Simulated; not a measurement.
Values are calculated unless marked as measured or tabulated.
Cf, configuration [Rn] 5f10 7s2. Level of theory: scalar-relativistic Kohn-Sham, PBE, spin-unpolarised, spherical densities, finite nucleus; Fermi nuclear charge, rms radius 5.84 fm (estimated from 0.836 A^(1/3) + 0.57 fm); hard spherical wall at 15 bohr (a radial shooting solver on a logarithmic mesh with Libxc functionals).

Radial electron density D(r) = 4 pi r^2 rho(r):

```
   r/bohr * D(r) (the largest magnitude, 195, reaches the edge; | marks zero)
0.0007088 |     *
0.0009839 |        *
 0.001355 |           *
 0.001881 |                 *
 0.002611 |                       *
 0.003625 |                              *
 0.005032 |                                     *
 0.006985 |                                        *
  0.00962 |                                       *
  0.01335 |                                   *
  0.01854 |                                    *
  0.02573 |                                             *
  0.03572 |                                                      *
  0.04959 |                                                  *
  0.06829 |                                           *
   0.0948 |                                                   *
   0.1316 |                                                *
   0.1827 |                                 *
   0.2536 |                                       *
   0.3521 |                            *
   0.4848 |              *
    0.673 |            *
   0.9343 |       *
    1.297 |   *
      1.8 | *
    2.479 |*
    3.442 *
    4.778 *
    6.633 *
    9.208 *
    12.78 *
```

D(r) has 4 maxima, at r = 0.00751, 0.0387, 0.109, 0.264 bohr, and minima at 0.0155, 0.0683, 0.190 bohr, inside which lie 1.81, 10.78, 30.26 electrons.

Run time: the run behind this took 0.25 s on one thread (processor not recorded).
